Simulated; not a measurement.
Consider the cleavage of the Si–Sn bond: `CO[SiH2][SnH3]` + CH₃OH → `CO[SiH2]OC` + `[SnH4]`.

Gas-phase electronic energies from the program, PBE0-D4/def2-TZVP geometries. CCSD(T)/CBS is the MP2 limit (def2-TZVPP, def2-QZVPP) plus CCSD(T) − MP2 in def2-TZVPP, frozen cores. This one scheme is used for every species. def2 core potentials past Kr. For Sn outer-core shells are correlated without core-valence functions, which leaves a few kJ/mol of doubt a bond. Each species was taken in one conformer, which may not be the lowest.

```json
{"species": "`CO[SiH2][SnH3]`", "MP2/def2-TZVPP energy (Eh)": "-620.61784"}
{"species": "CH₃OH", "MP2/def2-TZVPP energy (Eh)": "-115.52185"}
{"species": "`CO[SiH2]OC`", "MP2/def2-TZVPP energy (Eh)": "-520.18235"}
{"species": "`[SnH4]`", "MP2/def2-TZVPP energy (Eh)": "-215.99516"}
```

(1) Work out ΔE.

Largest T1 diagnostic among the species: 0.013.

## Answers

(1) ΔE = (-520.18235) + (-215.99516) − (-620.61784) − (-115.52185) = -0.03782 Eh = -23.7 kcal/mol. CCSD(T)/CBS gives -21.6 kcal/mol.

From PBE to PBE0 (25 % exact exchange), in def2-TZVPP and without D4, ΔE moves by −1.4 kcal/mol. In def2-TZVPP, CCSD(T) changes the Hartree–Fock value by +4.3 kcal/mol (the triples alone add +0.5 kcal/mol) and MP2 changes it by +4.0 kcal/mol.

Wall-clock times of runs on species here (5 to 13 atoms): PBE0-D4/def2-TZVPP single point (4 runs), 0.6 to 3.3 s each; CCSD(T)/def2-TZVPP single point (4 runs), 4.3 s to 3.4 min each. They ran on 2 to 4 threads of various AMD EPYC, Arm Neoverse and Intel Xeon processors (where recorded). Some hosts were shared, so the times are rough. The program was a development build.
